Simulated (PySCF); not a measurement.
Isomers of C2H9NOSi2.

All values: PBE0/pcSseg-1 (PySCF) at GFN2-xTB geometries, gas phase, one conformer each.

Question: Rank by HOMO–LUMO gap, lowest first.
A. `[CH2:1]1[O:2][CH2:3][SiH2:4][NH:5][SiH2:6]1` with Si6–C1–O2–C3 73°, C1–O2–C3–Si4 -74°, O2–C3–Si4–N5 43°, C3–Si4–N5–Si6 -23°
B. `[CH2:1]=[N:2][SiH2:3][SiH2:4][O:5][CH3:6]` with C1–N2–Si3–Si4 -113°, N2–Si3–Si4–O5 167°, Si3–Si4–O5–C6 56°
C. `[CH2:1]=[CH:2][Si@@H:3]([NH2:4])[SiH2:5][OH:6]` with C1–C2–Si3–N4 -15°, C2–Si3–N4–H 172° and -49°, C2–Si3–Si5–O6 71°, Si3–Si5–O6–H 55°

Answer: B (6.03 eV), C (6.51 eV), A (6.85 eV).

Question: Rank by the highest IAO charge on any atom, highest value first.
A. `[CH3:1]/[N:2]=[CH:3]\[SiH2:4][O:5][SiH3:6]` with N2–C3–Si4–O5 178°
B. `[CH2:1]=[N:2][CH2:3][SiH2:4][SiH2:5][OH:6]` with C1–N2–C3–Si4 -111°, N2–C3–Si4–Si5 -49°, C3–Si4–Si5–O6 21°, Si4–Si5–O6–H 0°
C. `[CH2:1]=[N:2][SiH2:3][SiH2:4][O:5][CH3:6]` with C1–N2–Si3–Si4 -113°, N2–Si3–Si4–O5 167°, Si3–Si4–O5–C6 56°
D. `[CH2:1]1[O:2][CH2:3][SiH2:4][NH:5][SiH2:6]1` with Si6–C1–O2–C3 73°, C1–O2–C3–Si4 -74°, O2–C3–Si4–N5 43°, C3–Si4–N5–Si6 -23°

Answer: A (+0.956 e), D (+0.884 e), B (+0.763 e), C (+0.734 e).

Question: Rank by HOMO energy, highest first.
A. `[CH2:1]=[N:2][CH2:3][SiH2:4][SiH2:5][OH:6]` with C1–N2–C3–Si4 -111°, N2–C3–Si4–Si5 -49°, C3–Si4–Si5–O6 21°, Si4–Si5–O6–H 0°
B. `[CH2:1]1[O:2][CH2:3][SiH2:4][NH:5][SiH2:6]1` with Si6–C1–O2–C3 73°, C1–O2–C3–Si4 -74°, O2–C3–Si4–N5 43°, C3–Si4–N5–Si6 -23°
C. `[CH2:1]=[CH:2][Si@@H:3]([NH2:4])[SiH2:5][OH:6]` with C1–C2–Si3–N4 -15°, C2–Si3–N4–H 172° and -49°, C2–Si3–Si5–O6 71°, Si3–Si5–O6–H 55°
D. `[OH:1][Si@H:2]1[NH:3][CH2:4][CH2:5][SiH2:6]1` with H–O1–Si2–N3 -50°, O1–Si2–N3–C4 151°, Si2–N3–C4–C5 -49°, N3–C4–C5–Si6 44°, C4–C5–Si6–Si2 -23°
E. `[CH3:1]/[N:2]=[CH:3]\[SiH2:4][O:5][SiH3:6]` with N2–C3–Si4–O5 178°

Answer: B (-6.57 eV), E (-6.71 eV), D (-6.90 eV), C (-7.16 eV), A (-7.66 eV).

All values together:

```
              SMILES  μ (D)  HOMO (eV)  LUMO (eV)  lowest IAO charge (e)  highest IAO charge (e)  lowest Hirshfeld charge (e)  highest Hirshfeld charge (e)
   C=NC[SiH2][SiH2]O   3.27      -7.66      -0.83             -0.813 (O)             +0.763 (Si)                   -0.327 (O)                   +0.310 (Si)
C=C[Si@@H](N)[SiH2]O   2.16      -7.16      -0.64             -0.842 (N)             +0.729 (Si)                 -0.315 (N/O)                   +0.307 (Si)
   C=N[SiH2][SiH2]OC   1.15      -7.01      -0.98             -0.639 (O)             +0.734 (Si)                 -0.233 (N/O)                   +0.314 (Si)
  O[Si@H]1NCC[SiH2]1   1.92      -6.90      -0.03             -0.788 (O)             +0.970 (Si)                   -0.315 (O)                   +0.345 (Si)
  C1OC[SiH2]N[SiH2]1   1.29      -6.57       0.28             -0.942 (N)             +0.884 (Si)                   -0.336 (N)                   +0.369 (Si)
 C/N=C\[SiH2]O[SiH3]   1.07      -6.71      -0.71             -0.889 (O)             +0.956 (Si)                   -0.302 (O)                   +0.399 (Si)
```

Conformers: `[CH2:1]=[N:2][CH2:3][SiH2:4][SiH2:5][OH:6]` with C1–N2–C3–Si4 -111°, N2–C3–Si4–Si5 -49°, C3–Si4–Si5–O6 21°, Si4–Si5–O6–H 0°; `[CH2:1]=[CH:2][Si@@H:3]([NH2:4])[SiH2:5][OH:6]` with C1–C2–Si3–N4 -15°, C2–Si3–N4–H 172° and -49°, C2–Si3–Si5–O6 71°, Si3–Si5–O6–H 55°; `[CH2:1]=[N:2][SiH2:3][SiH2:4][O:5][CH3:6]` with C1–N2–Si3–Si4 -113°, N2–Si3–Si4–O5 167°, Si3–Si4–O5–C6 56°; `[OH:1][Si@H:2]1[NH:3][CH2:4][CH2:5][SiH2:6]1` with H–O1–Si2–N3 -50°, O1–Si2–N3–C4 151°, Si2–N3–C4–C5 -49°, N3–C4–C5–Si6 44°, C4–C5–Si6–Si2 -23°; `[CH2:1]1[O:2][CH2:3][SiH2:4][NH:5][SiH2:6]1` with Si6–C1–O2–C3 73°, C1–O2–C3–Si4 -74°, O2–C3–Si4–N5 43°, C3–Si4–N5–Si6 -23°; `[CH3:1]/[N:2]=[CH:3]\[SiH2:4][O:5][SiH3:6]` with N2–C3–Si4–O5 178°.

Time and hardware: 6 timed runs behind this (PBE0/pcSseg-1 NMR shielding; inputs of 15 atoms) took 16 to 45 s of wall time each (median 32 s), on one thread of various Arm Neoverse processors (where recorded). Some hosts were shared with other jobs.
